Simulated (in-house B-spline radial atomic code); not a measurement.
The outermost shell (largest non-relativistic mean radius) with and without relativity; Dirac values are averaged over j. Computed with a B-spline radial code for spherical atoms: non-relativistic Hartree-Fock and Dirac-Hartree-Fock, averages of the configuration (point nuclei without relativity, finite nuclei with it).

For ions that NIST doesn't list, the configuration is carried over from the isoelectronic series.

```tsv
ion	configuration	outermost shell	radius non-relativistic (bohr)	radius Dirac (bohr)	radius change (%)	level non-relativistic (eV)	level Dirac (eV)	spin-orbit splitting (eV)
N2+	[He] 2s2 2p1	2s	1.1788	1.178	-0.071939	-56.383	-56.423	-
Ne2+	[He] 2s2 2p4	2s	0.82785	0.82649	-0.16358	-92.883	-93.058	-
Cl2+	[Ne] 3s2 3p3	3p	1.6115	1.6105	-0.05877	-37.906	-37.9	0.16353
Te2+	[Kr] 4d10 5s2 5p2	5p	2.3927	2.3664	-1.0992	-26.419	-26.567	1.0462
Gd2+	[Xe] 4f7 5d1	?	?	?	?	?	?	?
Ho2+	[Xe] 4f11	5p	1.5795	1.5254	-3.4248	-44.309	-46.181	5.3424
Er2+	[Xe] 4f12	?	?	?	?	?	?	?
Yb2+	[Xe] 4f14	?	?	?	?	?	?	?
Lu2+	[Xe] 4f14 6s1	6s	3.4048	3.1905	-6.2938	-18.737	-20.011	-
Pt2+	[Xe] 4f14 5d8	5d	1.5166	1.5413	1.63	-32.926	-31.756	1.5575
Mt2+	[Rn] 5f14 6d5 7s2	7s	3.0358	2.4432	-19.52	-21.685	-28.263	-
```

Question: Fill in the row of Gd2+.

Answer: outermost shell: 5d; radius non-relativistic (bohr): 2.339; radius Dirac (bohr): 2.3957; radius change (%): 2.4236; level non-relativistic (eV): -19.837; level Dirac (eV): -19.163; spin-orbit splitting (eV): 0.23529.

Question: Fill in the row of Er2+.

Answer: outermost shell: 5p; radius non-relativistic (bohr): 1.5575; radius Dirac (bohr): 1.5012; radius change (%): -3.6102; level non-relativistic (eV): -44.931; level Dirac (eV): -46.962; spin-orbit splitting (eV): 5.7.

Question: Fill in the row of Yb2+.

Answer: outermost shell: 5p; radius non-relativistic (bohr): 1.516; radius Dirac (bohr): 1.4554; radius change (%): -3.9927; level non-relativistic (eV): -46.148; level Dirac (eV): -48.524; spin-orbit splitting (eV): 6.4707.

Timing: 22 timed runs behind this took 0.03 to 2.3 s of wall time each (median 0.45 s), on one thread (processor not recorded).
